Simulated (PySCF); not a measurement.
Level of theory: PBE-D3(BJ)/def2-TZVP // BP86-D3(BJ)/def2-SVP run with PySCF. Gas-phase values, no solvent. 

Reference species: [Mo(F)(CH3)5] (neutral, multiplicity 1).

| Property | Result |
|---|---|
| LUMO | -3.50 eV |
| coordination number | 6 |
| charge on the central atom (Mulliken) | 0.97 e |
| HOMO | -6.27 eV |

After one change: the LUMO falls by 0.88 eV; the coordination number hardly moves; the charge on the central atom (Mulliken) rises by 0.26 e; the HOMO decreases by 0.90 eV.

Q: What was changed between the two runs? The new species is one of these.
A. [Mo(F)5(CH3)]
B. [Mo(F)3(CH3)3]
C. [Mo(F)6]
D. [Mo(CH3)6]

A: B, [Mo(F)3(CH3)3]
